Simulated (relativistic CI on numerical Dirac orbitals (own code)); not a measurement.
# Level scheme of U⁹⁰⁺

Calculated at this level of theory: Dirac-Coulomb-Breit CI, orbitals from a KLI potential per configuration, a model potential for QED, unscaled Slater integrals (own radial code, finite nucleus).

Configurations in the expansion: 1s², 1s2s, 1s2p, 1s3s, 1s3p, 1s3d, 1s4s, 1s4p, 1s4d, 1s4f, 1s5s, 1s5p, 1s5d, 1s5f, 1s5g, 1s6s, 1s6p, 1s6d, 2s². Levels of other configurations are missing.

```tsv
No.	Configuration	Term	J	E (eV)	%	Landé g	jj configuration (%)
1	1s²	¹S	0	0	100		closed (100)
2	1s2s	³S	1	96022	100	1.787	1s 2s (100)
3	1s2p	³P°	1	96168	67	1.119	1s 2p1/2 (100)
4	1s2p	³P°	0	96278	100		1s 2p1/2 (100)
5	1s2s	¹S	0	96279	100		1s 2s (100)
6	1s2p	³P°	2	100540	100	1.370	1s 2p3/2 (100)
7	1s2p	¹P°	1	100604	67	1.176	1s 2p3/2 (100)
8	1s3s	³S	1	115203	100	1.812	1s 3s (100)
9	1s3p	³P°	1	115240	67	1.145	1s 3p1/2 (100)
10	1s3p	³P°	0	115268	100		1s 3p1/2 (100)
11	1s3s	¹S	0	115271	100		1s 3s (100)
12	1s3p	³P°	2	116544	100	1.395	1s 3p3/2 (100)
13	1s3d	³D	2	116552	60	0.994	1s 3d3/2 (100)
14	1s3d	³D	1	116561	100	0.551	1s 3d3/2 (100)
15	1s3p	¹P°	1	116564	67	1.218	1s 3p3/2 (100)
16	1s3d	³D	3	116886	100	1.256	1s 3d5/2 (100)
17	1s3d	¹D	2	116891	60	1.095	1s 3d5/2 (100)
18	1s4s	³S	1	121702	100	1.820	1s 4s (100)
19	1s4p	³P°	1	121716	67	1.153	1s 4p1/2 (100)
20	1s4p	³P°	0	121727	100		1s 4p1/2 (100)
21	1s4s	¹S	0	121729	100		1s 4s (100)
22	1s4p	³P°	2	122259	100	1.404	1s 4p3/2 (100)
23	1s4d	³D	2	122263	60	1.003	1s 4d3/2 (100)
24	1s4d	³D	1	122267	100	0.566	1s 4d3/2 (100)
25	1s4p	¹P°	1	122268	67	1.232	1s 4p3/2 (100)
26	1s4d	³D	3	122405	100	1.265	1s 4d5/2 (100)
27	1s4f	³F°	3	122405	57	0.978	1s 4f5/2 (100)
28	1s4f	³F°	2	122407	100	0.706	1s 4f5/2 (100)
29	1s4d	¹D	2	122407	60	1.107	1s 4d5/2 (100)
30	1s4f	³F°	4	122472	100	1.195	1s 4f7/2 (100)
31	1s4f	¹F°	3	122474	57	1.063	1s 4f7/2 (100)
32	1s5s	³S	1	124625	100	1.824	1s 5s (100)
33	1s5p	³P°	1	124632	67	1.157	1s 5p1/2 (100)
34	1s5p	³P°	0	124638	100		1s 5p1/2 (100)
35	1s5s	¹S	0	124639	100		1s 5s (100)
36	1s5p	³P°	2	124907	100	1.408	1s 5p3/2 (100)
37	1s5d	³D	2	124909	60	1.007	1s 5d3/2 (100)
38	1s5d	³D	1	124911	100	0.573	1s 5d3/2 (100)
39	1s5p	¹P°	1	124912	67	1.239	1s 5p3/2 (100)
40	1s5d	³D	3	124982	100	1.269	1s 5d5/2 (100)
41	1s5f	³F°	3	124982	57	0.983	1s 5f5/2 (100)
42	1s5f	³F°	2	124983	100	0.712	1s 5f5/2 (100)
43	1s5d	¹D	2	124983	60	1.113	1s 5d5/2 (100)
44	1s5g	³G	4	125017	55	0.977	1s 5g7/2 (100)
45	1s5f	³F°	4	125017	100	1.200	1s 5f7/2 (100)
```

Energies count from the lowest computed level; ° marks odd parity. Filled j subshells are mostly left out of the jj labels.

The mean weight of the leading LS term, summed over parents, in these 45 levels is 85 %, and that of the leading jj configuration (from the same eigenvectors) 100 %, so the LS labels are nominal.

At this charge energies of transitions that change n are usually good to better than 1 %, and those within a shell (Δn = 0) to a few per cent.

LS names give the leading component of a level, which can be under half, so a name can repeat, a term be missing and a line seem to break the LS rules.

A run of the calculation behind this needed 2.3 s of wall time on one thread (processor not recorded).
